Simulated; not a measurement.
## Ligand exchange through a proton shuttle

Start structure (Si₂H₇ClO₃F₂, closed shell), relaxed at PBE0-D4/def2-TZVP:

Si1  (-1.322, 0.314, 0.327)
O2  (0.128, 0.228, -0.458)
Si3  (0.476, 0.770, -1.992)
F4  (-2.031, -1.080, 0.612)
F5  (-2.218, 0.718, -0.963)
Cl6  (-1.791, 2.024, 1.395)
H7  (0.465, -0.789, 1.793)
O8  (-0.294, -0.173, 1.988)
H9  (1.450, -1.192, 0.196)
O10  (1.665, -1.614, 1.041)
H11  (0.163, 2.212, -2.123)
H12  (1.938, 0.554, -2.145)
H13  (-0.244, -0.022, -3.016)
H14  (0.043, 0.610, 2.434)
H15  (1.571, -2.561, 0.911)
(Å)

The step: Si₂H₃ClOF₂ ([F][Si]([F])([Cl])[O][SiH3]) + H₂O + H₂O → SiHClOF₂ ([OH][Si]([F])([F])[Cl]) + SiH₄O ([OH][SiH3]) + H₂O; bonds formed: O2–H9, H7–O10; dative contacts that become bonds: Si1–O8; bonds broken: H7–O8, H9–O10. Program: an electronic-structure code. Basis: def2-TZVPP and def2-QZVPP. Cores are frozen in the correlated methods. Extrapolation: Hartree–Fock as exp(−7.88 √X), correlation as X^−2.97. Energies below are by CCSD(T) at an estimated basis limit (MP2 extrapolated from triple and quadruple zeta, plus CCSD(T) − MP2 in triple zeta).

Q: What are the electronic barrier and the energy of the step, from the start structure to the end structure? (To be estimated.)

A: The calculation gives: Barrier 0.675 eV; step energy 0.319 eV (uphill); reverse barrier, their difference, 0.355 eV. Barrier and step energy count from the start structure, the reverse barrier from the end structure.

The saddle point: One imaginary mode of 266i cm⁻¹.
| pair | start (Å) | saddle (Å) | end (Å) |
| --- | --- | --- | --- |
| Si1–O8 | 2.01 | 1.70 | 1.63 |
| O2–H9 | 2.05 | 1.35 | 1.03 |
| H7–O10 | 1.64 | 1.04 | 0.96 |
| H7–O8 | 1.00 | 1.55 | 4.88 |
| H9–O10 | 0.97 | 1.11 | 1.51 |

Zero-point energy (harmonic, PBE0-D4): ZPE is 2.448 eV at the start and 2.413 eV at the saddle, so the barrier goes from 0.675 to 0.640 eV.

T1 diagnostic: at most 0.012.

Labels in which every atom is bracketed show which atoms are joined, not bond orders.

For scale, one of the runs: CCSD(T)/def2-TZVPP, 379 basis functions, launched by `dft run in.yaml --threads 4 --pin off --events-out ev --progress --plain --max-ram 66560MiB --backend cuda --devices 0, --max-vram 37GiB`. The run took 31 s on 4 CPU threads of an AMD EPYC 7R13 and a share of one NVIDIA H100 (shared host), with 0.92 GiB of host memory at its peak.
